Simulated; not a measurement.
Values are calculated unless marked as measured or tabulated.
Valence configurations of Lr IV (all share [Rn]). Code: a radial shooting solver on a logarithmic mesh with Libxc functionals. Model: Dirac Kohn-Sham, PBE, spin-unpolarised, spherical densities, point nucleus; open shells are shared between the two j in proportion to 2j + 1. Energies are relative to 5f14; eigenvalues in eV.

[
 {"valence": "5f14", "E (eV)": "0.000", "e(5f5/2)": "-38.647", "e(5f7/2)": "-35.980", "e(6d3/2)": "-", "e(6d5/2)": "-", "e(7p1/2)": "-"},
 {"valence": "5f13 7p1", "E (eV)": "22.320", "e(5f5/2)": "-47.664", "e(5f7/2)": "-44.876", "e(6d3/2)": "-", "e(6d5/2)": "-", "e(7p1/2)": "-22.475"},
 {"valence": "5f13.5 7p0.5", "E (eV)": "10.331", "e(5f5/2)": "-43.114", "e(5f7/2)": "-40.387", "e(6d3/2)": "-", "e(6d5/2)": "-", "e(7p1/2)": "-21.231"},
 {"valence": "5f13 6d1", "E (eV)": "15.223", "e(5f5/2)": "-44.021", "e(5f7/2)": "-41.242", "e(6d3/2)": "-26.258", "e(6d5/2)": "-24.868", "e(7p1/2)": "-"},
 {"valence": "5f13.5 6d0.5", "E (eV)": "7.169", "e(5f5/2)": "-41.320", "e(5f7/2)": "-38.598", "e(6d3/2)": "-25.338", "e(6d5/2)": "-24.029", "e(7p1/2)": "-"},
 {"valence": "5f12 6d2", "E (eV)": "34.077", "e(5f5/2)": "-49.489", "e(5f7/2)": "-46.598", "e(6d3/2)": "-28.046", "e(6d5/2)": "-26.491", "e(7p1/2)": "-"},
 {"valence": "5f11.5 6d0.5 7s2", "E (eV)": "45.242", "e(5f5/2)": "-56.561", "e(5f7/2)": "-53.600", "e(6d3/2)": "-31.798", "e(6d5/2)": "-30.013", "e(7p1/2)": "-"},
 {"valence": "5f12 7s2", "E (eV)": "33.657", "e(5f5/2)": "-53.716", "e(5f7/2)": "-50.811", "e(6d3/2)": "-", "e(6d5/2)": "-", "e(7p1/2)": "-"},
 {"valence": "5f11 6d1 7s2", "E (eV)": "57.805", "e(5f5/2)": "-59.421", "e(5f7/2)": "-56.404", "e(6d3/2)": "-32.705", "e(6d5/2)": "-30.835", "e(7p1/2)": "-"},
 {"valence": "5f10 6d2 7s2", "E (eV)": "85.923", "e(5f5/2)": "-65.181", "e(5f7/2)": "-62.051", "e(6d3/2)": "-34.477", "e(6d5/2)": "-32.435", "e(7p1/2)": "-"}
]

NIST lists [Rn] 5f14 as the ground configuration; this level of theory agrees among the configurations tried. The energies are those of spherical spin-averaged densities, not of single terms.

Run times: 10 timed runs behind this needed 0.32 to 0.5 s of wall time each (median 0.35 s), on one thread (processor not recorded).
